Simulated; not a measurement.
trans-NiMe2(CO)2 (C4H6NiO2), relaxed as a singlet with RKS PBE-D4/def2-SVP, starting from the GFN1-xTB geometry. Force threshold 0.02 eV/Å.

The restricted singlet is unstable towards broken spin symmetry in Hartree–Fock (as tested in another run); at PBE-D4/def2-SVP this wasn't settled. Another isomer (singlet) lies 0.02 eV lower at PBE0-D4/def2-TZVP; other spin states weren't run for this one.

Start:

```xyz
13

C    -1.874   -0.761   -0.109
C    -0.186    0.251    1.681
C     1.867    0.737    0.105
C     0.181   -0.216   -1.677
Ni   -0.008   -0.003    0.003
O    -0.291    0.437    2.796
O     0.315   -0.345   -2.797
H    -2.565   -0.350    0.633
H    -1.766   -1.836    0.095
H    -2.353   -0.655   -1.086
H     1.785    1.820   -0.060
H     2.543    0.336   -0.657
H     2.352    0.584    1.073
```

(1) Estimate the energy that the relaxation releases and the steps that it takes.

(2) Does the start keep its bonding?

(3) Predict the relaxed structure.

## Answers

(1) 0.16 eV, in 4 steps; 5.5 s on 4 threads of AMD EPYC 7B13 on a shared host. No frequencies were taken in this run, so the end may be a saddle point.

(2) By distances, no bond broke or formed. The bond that changes most is C4–Ni5, from 1.70 to 1.76 Å (atoms count from 1).

(3) 
```xyz
13

C    -1.859   -0.766   -0.103
C    -0.196    0.261    1.733
C     1.859    0.739    0.104
C     0.185   -0.220   -1.738
Ni   -0.005   -0.004    0.000
O    -0.311    0.445    2.867
O     0.315   -0.353   -2.877
H    -2.538   -0.324    0.652
H    -1.754   -1.852    0.107
H    -2.319   -0.641   -1.102
H     1.773    1.834   -0.062
H     2.523    0.316   -0.675
H     2.326    0.567    1.092
```
Bond lengths: 4 × C–Ni 1.76 to 2.01 Å; 2 × C–O 1.15 Å; 6 × C–H 1.11 Å.
